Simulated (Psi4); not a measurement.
C$_{5}$H$_{5}$Tl, charge +1, doublet, at the geometry of the source list (a state made from the parent by changing its charge; the spin is typed, not shown lowest) (core potentials on Tl); HF/def2-SVP in Psi4.

Here is a job for Psi4.
```
memory 2 GB

molecule {
1 2
Tl    1.53740000    0.15470000   -1.58260000
C     0.38200000   -1.04520000    0.47540000
C    -0.63260000   -0.90450000   -0.49570000
C    -0.91450000    0.47210000   -0.63620000
C    -0.07470000    1.18170000    0.24900000
C     0.72630000    0.24360000    0.93660000
H     0.71050000   -1.97410000    0.90830000
H    -1.20550000   -1.70820000   -0.92630000
H    -1.73780000    0.88990000   -1.18940000
H    -0.15210000    2.22960000    0.48190000
H     1.36110000    0.46030000    1.77900000
}

set {
  basis def2-svp
  reference uhf
  scf_type mem_df
}

energy('scf')
print_variables()
```

It wrote (shortened):

```
   => Loading Basis Set <=

    Name: DEF2-SVP
    Role: ORBITAL
    Keyword: BASIS

    !!!  WARNING: ECP capability is in beta. Please check occupations closely.  !!!

         ---------------------------------------------------------
                                   SCF
               by Justin Turney, Rob Parrish, Andy Simmonett
                          and Daniel G. A. Smith
                              UHF Reference
         ---------------------------------------------------------

  ==> Geometry <==

    Molecular point group: c1
    Full point group: C1

    Geometry (in Angstrom), charge = 1, multiplicity = 2:

       Center              X                  Y                   Z               Mass
    ------------   -----------------  -----------------  -----------------  -----------------
         TL           0.396961415882     0.039970048206    -0.408653054417   204.974427800000
         C           -0.758438584118    -1.159929951794     1.649346945583    12.000000000000
         C           -1.773038584118    -1.019229951794     0.678246945583    12.000000000000
         C           -2.054938584118     0.357370048206     0.537746945583    12.000000000000
         C           -1.215138584118     1.066970048206     1.422946945583    12.000000000000
         C           -0.414138584118     0.128870048206     2.110546945583    12.000000000000
         H           -0.429938584118    -2.088829951794     2.082246945583     1.007825032230
         H           -2.345938584118    -1.822929951794     0.247646945583     1.007825032230
         H           -2.878238584118     0.775170048206    -0.015453054417     1.007825032230
         H           -1.292538584118     2.114870048206     1.655846945583     1.007825032230
         H            0.220661415882     0.345570048206     2.952946945583     1.007825032230

  Running in c1 symmetry.

  Rotational constants: A =      0.14993  B =      0.05049  C =      0.05049 [cm^-1]
  Rotational constants: A =   4494.67936  B =   1513.70432  C =   1513.59539 [MHz]
  Nuclear repulsion =  291.756969064485418

  Charge       = 1
  Multiplicity = 2
  Electrons    = 55
  Nalpha       = 28
  Nbeta        = 27

  ==> Algorithm <==

  SCF Algorithm Type is MEM_DF.
  DIIS enabled.
  MOM disabled.
  Fractional occupation disabled.
  Guess Type is SAD.
  Energy threshold   = 1.00e-06
  Density threshold  = 1.00e-06
  Integral threshold = 1.00e-12

  ==> Primary Basis <==

  Basis Set: DEF2-SVP
    Blend: DEF2-SVP
[...]
   @DF-UHF iter  12:  -363.29112002708928   -5.60855e-07   1.90056e-06 DIIS
   @DF-UHF iter  13:  -363.29112016723218   -1.40143e-07   5.26255e-07 DIIS
  Energy and wave function converged.

  ==> Post-Iterations <==

   @Spin Contamination Metric:   7.749793323E-03
   @S^2 Expected:                7.500000000E-01
   @S^2 Observed:                7.577497933E-01
   @S   Expected:                5.000000000E-01
   @S   Observed:                5.000000000E-01

    Orbital Energies [Eh]
    ---------------------

    Alpha Occupied:

[...]
      28A     -0.500860

    Alpha Virtual:

[...]
    Beta Occupied:

[...]
    Beta Virtual:

[...]
     121A     57.115963

    Final Occupation by Irrep:
              A
    DOCC [    27 ]
    SOCC [     1 ]
    NA   [    28 ]
    NB   [    27 ]

  @DF-UHF Final Energy:  -363.29112016723218

   => Energetics <=

    Nuclear Repulsion Energy =            291.7569690644854177
    One-Electron Energy =               -1128.1390893664083706
    Two-Electron Energy =                 473.0910001346907165
    Total Energy =                       -363.2911201672321795

  UHF NO Occupations:
  HONO-2 :   26  A 1.9991581
  HONO-1 :   27  A 1.9980923
  HONO-0 :   28  A 1.0000000
  LUNO+0 :   29  A 0.0019077
  LUNO+1 :   30  A 0.0008419
  LUNO+2 :   31  A 0.0008394
  LUNO+3 :   32  A 0.0000852

Computation Completed

Properties will be evaluated at   0.000000,   0.000000,   0.000000 [a0]

Properties computed using the SCF density matrix

 Multipole Moments:

 ------------------------------------------------------------------------------------
     Multipole            Electronic (a.u.)      Nuclear  (a.u.)        Total (a.u.)
 ------------------------------------------------------------------------------------

 L = 1.  Multiply by 2.5417464519 to convert [e a0] to [Debye]
 Dipole X            :         67.4729267          -67.4329128            0.0400139
 Dipole Y            :          6.7928476           -6.7887982            0.0040494
 Dipole Z            :        -69.4595173           69.4181991           -0.0413182
 Magnitude           :                                                    0.0576603

 ------------------------------------------------------------------------------------

  Variable Map:
  ----------------------------------------------------------------------------
[...]
  Array Variable Map:
  ----------------------------------------------------------------------------
[...]
[...]
```
